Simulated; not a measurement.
C2H9OPSi can be A, `C[SiH](C)OP`, or B, `CCO[SiH2]P`.

Calculated with an electronic-structure code (gas phase, PBE0-D4/def2-TZVP geometries, no zero-point term in ΔE). CCSD(T)/CBS adds triple-zeta CCSD(T) − MP2 to the extrapolated MP2 energy (def2 sets, frozen cores). Functionals use def2-TZVPP. B3LYP here is the variant with VWN-RPA as its local correlation; programs differ in this. Each species was taken in one conformer, which may not be the lowest.

Problem. Which is lower in electronic energy at CCSD(T)/CBS, and by how much? (An estimate is asked.)

Solution. The program gave: A, by 25.4 kcal/mol.

Problem. Give E(B) − E(A) in kcal/mol with CCSD(T)/def2-TZVPP, CCSD/def2-TZVPP, ωB97M-V, B3LYP, MP2/def2-TZVPP, B2PLYP, HF/def2-TZVPP. (Best estimate.)

Solution. Computed: CCSD(T)/def2-TZVPP 24.4, CCSD/def2-TZVPP 24.8, ωB97M-V 26.4, B3LYP 24.2, MP2/def2-TZVPP 26.2, B2PLYP 25.1, HF/def2-TZVPP 25.5. None reverses the order clearly.

Largest T1 diagnostic: 0.012.

From PBE to PBE0 (25 % exact exchange), in def2-TZVPP and without D4, E(B) − E(A) moves by +1.1 kcal/mol. The D4 term adds +0.8 kcal/mol with B3LYP and +0.5 kcal/mol with PBE0; it sums over pairs of atoms, weighted by their polarisabilities, and B3LYP, whose exchange is more repulsive, gets the larger term.

Wall times of runs on species here (14 atoms): PBE0-D4/def2-TZVPP single point (2 runs), 2.9 to 15 s each; wB97M-V/def2-TZVPP single point (2 runs), 9.5 to 31 s each; PBE0-D4/def2-TZVP relaxation (2 runs), 23 to 64 s each; CCSD(T)/def2-TZVPP single point (2 runs), 6.5 to 9.3 min each. They ran on 4 threads of AMD EPYC 9R14 or Intel Xeon Platinum 8488C. The hosts were shared, and the program was a development build.
